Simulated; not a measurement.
Results of a calculation; reference values are marked as such.
Lr59+, configuration [Kr] 4d8 (the NIST ground configuration).

Code: a radial shooting solver on a logarithmic mesh with Libxc functionals. Model: scalar-relativistic Kohn-Sham, exchange-only LDA, spin-polarised, spherical densities, point nucleus; open shells are filled with parallel spins first (spin-orbit coupling, left out, can overturn this in heavy ions).

Energy parts (eV):
part                   energy
total              -947839.72
kinetic            1205038.40
electron-nucleus  -2321438.37
Hartree             179997.93
exchange            -11437.67

Orbitals (lengths in bohr, moments of r in powers of bohr; <r^-3> diverges for s and p1/2):
orbital  occ.  eigenvalue (eV)       <r^4>  <r^-3>  <1/r>      <r^2>
1s up       1        -157501.3   1.034e-07       -  154.7  0.0001857
1s down     1        -157501.2   1.034e-07       -  154.7  0.0001857
2s up       1        -33439.53  0.00001330       -  36.45   0.002733
2s down     1        -33436.26  0.00001330       -  36.45   0.002733
2p up       3        -27082.34  0.00001401   78240  27.99   0.002640
2p down     3        -27079.32  0.00001401   78250  27.99   0.002640
3s up       1        -11075.37   0.0004529       -  13.33    0.01734
3s down     1        -11073.08   0.0004526       -  13.33    0.01734
3p up       3        -9343.573   0.0005914   20340  11.02    0.01953
3p down     3        -9341.110   0.0005908   20340  11.02    0.01952
3d up       5        -8144.841   0.0004554    2004  10.06    0.01633
3d down     5        -8141.692   0.0004550    2004  10.06    0.01632
4s up       1        -5009.954    0.006891       -  6.263    0.07026
4s down     1        -5002.722    0.006894       -  6.264    0.07026
4p up       3        -4391.014    0.009342    6840  5.403    0.08140
4p down     3        -4383.921    0.009352    6836  5.401    0.08144
4d up       5        -3917.488    0.009795   666.6  4.975    0.08193
4d down     3        -3910.333    0.009811   666.4  4.974    0.08198
5s up       0        -2824.436     0.05849       -  3.529     0.2089
5s down     0        -2820.574     0.05867       -  3.526     0.2093
5p up       0        -2549.180     0.07750    2985  3.146     0.2399
5p down     0        -2545.762     0.07777    2978  3.143     0.2404

The highest occupied level is 4d down at -3910.3 eV. Spin moment in Bohr magnetons: 2. The density falls to 0.001 e/bohr^3 at r = 0.77 bohr. Summed over all electrons, <r^2> = 1.621 bohr^2, which gives a Langevin (diamagnetic) susceptibility term of -1.28 x 10^-6 cm^3/mol.

Time and hardware: the calculation behind this took 0.24 s of wall time on one thread (processor not recorded).
